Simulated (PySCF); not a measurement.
F₂Sb (SMILES [F][Sb][F]), doublet, geometry from GFN2-xTB (the spin is typed, not shown lowest) (core potentials on Sb).

PySCF was given this input:
```python
from pyscf import gto, scf, dft, solvent

mol = gto.M(
    atom='''
Sb    0.27893342    0.18514503    0.16032854
F    -0.96515807    0.53547496   -1.37420559
F    -0.61546463   -1.58463011    0.46567719
''',
    basis='def2-svp',
    ecp={'Sb': 'def2-svp'},
    spin=1,
    verbose=4,
)

mf = dft.UKS(mol)
mf.xc = 'b3lyp'
mf = mf.PCM()
mf.with_solvent.method = 'IEF-PCM'
mf.with_solvent.eps = 7.4257
mf.kernel()
```

Question: What does this run give for the dipole moment, HOMO energy, total energy, Mulliken (on the basis functions themselves) charges in atom order?

Answer: 
- dipole moment = 4.92 D
- HOMO energy = -5.77 eV
- total energy = -439.8821 Eh
- Mulliken (on the basis functions themselves) charges in atom order = Sb1 0.92, F2 -0.46, F3 -0.46

These values belong to the state on which the SCF converged, which isn't shown to be the lowest.
